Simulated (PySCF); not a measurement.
Geometry:
```tsv
atom	x (Å)	y (Å)	z (Å)
Ge1	0.004	-0.005	0.389
F2	0.032	-0.008	2.148
C3	1.864	-0.012	-0.165
H4	2.392	0.853	0.261
H5	1.941	0.037	-1.262
H6	2.362	-0.930	0.179
C7	-0.928	1.623	-0.112
H8	-1.957	1.611	0.276
H9	-0.969	1.722	-1.207
H10	-0.409	2.501	0.299
C11	-0.947	-1.619	-0.116
H12	-1.974	-1.597	0.275
H13	-0.437	-2.503	0.292
H14	-0.992	-1.716	-1.212
```

Geometry: PBE0-D3(BJ)/def2-SVP; GIAO shifts from PySCF 2.14, gas phase, non-relativistic, averaged over equivalent atoms.

At PBE0/pcSseg-1 (pcSseg-2 on Ge) (176 basis functions, 18 s wall time on 1 thread of an AMD EPYC 9R45 96-Core, shared host):
```csv
atoms,δ (ppm)
F2,-212.3
C3/C7/C11,1.1
H4/H5/H6/H8/H9/H10/H12/H13/H14,0.40
```

Chemical shifts δ = σref − σ; CFCl3 for 19F (177.25 ppm); 13C (184.41 ppm) and 1H (31.27 ppm) against TMS, all at this level.

Problem. Predict the values at PBE/pcSseg-1 (pcSseg-2 on Ge) on the same geometry.

Solution. 
```json
{"atoms": "F2", "δ at PBE/pcSseg-1 (pcSseg-2 on Ge)": "-224.1", "change": "-11.8"}
{"atoms": "C3/C7/C11", "δ at PBE/pcSseg-1 (pcSseg-2 on Ge)": "2.2", "change": "+1.1"}
{"atoms": "H4/H5/H6/H8/H9/H10/H12/H13/H14", "δ at PBE/pcSseg-1 (pcSseg-2 on Ge)": "0.40", "change": "+0.00"}
```

Referencing at the same level of theory: 19F (144.73 ppm) against CFCl3; 13C (180.03 ppm), 1H (31.20 ppm) against TMS.

The largest change is at F2 (fluorine bonded to Ge). Cost: 176 basis functions, 19 s wall time on 1 thread of an AMD EPYC 9R45 96-Core, shared host.

Relativistic effects, spin–orbit coupling among them, are left out; they matter for Ge and for the light atoms bonded to it. Unscaled 19F shifts against computed CFCl3 carry errors that often reach 10 to 50 ppm.
